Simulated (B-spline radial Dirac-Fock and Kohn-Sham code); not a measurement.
## Ionisation cross sections of Sc⁺ by electron impact

System: scandium as Sc⁺, configuration [Ar] 3d1 4s1.

Model: the relativistic binary-encounter-Bethe (RBEB) model with Dirac-Fock orbital kinetic energies; direct ionisation only. Program: a radial atomic solver. For shells bound by less than 100 eV the term U + B of the denominator is divided by n when n is 3 or more, and by 2 for n = 1, 2 in singly charged ions. Excitation-autoionisation and multiple ionisation are left out; it is a semi-empirical estimate, least reliable for totals near the maximum.

Orbital inputs (open shells are filled statistically over j, and the NIST value is set on the highest orbital of the configuration average):

```
subshell    N  B (eV)             source of B  U (eV)
      1s    2  4548.1           Dirac-Fock −ε  5840.9
      2s    2   531.1           Dirac-Fock −ε  1015.4
   2p1/2    2   436.9           Dirac-Fock −ε   979.1
   2p3/2    4   432.1           Dirac-Fock −ε   960.9
      3s    2   77.30           Dirac-Fock −ε   192.6
   3p1/2    2   50.06           Dirac-Fock −ε   161.9
   3p3/2    4   49.51           Dirac-Fock −ε   159.3
   3d3/2  0.4   16.09           Dirac-Fock −ε   86.22
   3d5/2  0.6   16.07           Dirac-Fock −ε   85.86
      4s    1   12.80  NIST ionisation energy   21.04
```

Inner-shell cross sections in barn (the model is not trusted for the total of d- and f-block atoms):

| T (eV) | K | L1 | L2 | L3 |
| --- | --- | --- | --- | --- |
| 500 | – | – | 12300 | 27500 |
| 1000 | – | 45900 | 79800 | 165000 |
| 2000 | – | 74200 | 108000 | 221000 |
| 3000 | – | 75800 | 105000 | 215000 |
| 5000 | 97.8 | 67400 | 90200 | 184000 |
| 10000 | 855 | 48900 | 63500 | 129000 |
| 15000 | 1090 | 38500 | 49400 | 100000 |
| 20000 | 1150 | 32000 | 40800 | 82800 |
| 30000 | 1110 | 24300 | 30800 | 62600 |
| 50000 | 970 | 17100 | 21600 | 43800 |
| 100000 | 737 | 10900 | 13700 | 27700 |
| 200000 | 559 | 7440 | 9290 | 18800 |
| 300000 | 493 | 6270 | 7820 | 15800 |
| 1e+06 | 431 | 5020 | 6240 | 12600 |

Values without a named source are computed, but for edge energies of neutral atoms, which are taken from tables.
